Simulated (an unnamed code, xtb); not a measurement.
One start relaxed at several levels (xtb for GFN2-xTB, else the unnamed code in def2-TZVP; the unnamed code runs restricted): C4H8Cl2 (intended: SMILES CC(CCl)CCl), every atom displaced at random, sigma 0.20 A.

```xyz
14

C     -1.0573     0.8554     0.9181
C     -0.1045     0.0023    -0.1232
C      0.1231     0.2601    -1.4365
Cl     1.2108     1.4695    -1.1459
C      0.8133    -0.8183     0.6624
Cl     1.7122    -2.2744    -0.0471
H     -0.4542     1.6940     1.3855
H     -2.1656     1.0593     0.0638
H     -1.7159     0.3429     1.0679
H     -0.7160    -1.2613    -0.6278
H     -0.5928     0.7064    -1.8049
H      0.7714    -0.1499    -1.5315
H      1.6987    -0.2132     1.2067
H      0.4768    -1.6726     1.4126
```
Charge 0, spin multiplicity 1.

Bonds are judged by distance (1.2 times the sum of covalent radii, 1.32 for bridging hydrogen, 1.5 where pieces are held stiffly; atoms across a flat four-ring of two O, N, S or halogen bridges, and doubly bridged s-block atoms, are not joined).

```
level                first stationary point  lowering from it (kcal/mol)  final structure  point group   C–C bonds (Å)  C–Cl bonds (Å)   C–H bonds (Å)  lowest mode (cm⁻¹)  rough cost (core-s, shared machine)
-------------------  ----------------------  ---------------------------  ---------------  -----------  --------------  --------------  --------------  ------------------  -----------------------------------
GFN2-xTB                            minimum                          0.0       same bonds           C1  1.525 to 1.528           1.784  1.087 to 1.096                  56                                    -
B3LYP (VWN5)-D3(BJ)                 minimum                          0.0       same bonds           C1  1.522 to 1.530  1.808 to 1.812  1.086 to 1.096                  61                                 1000
```
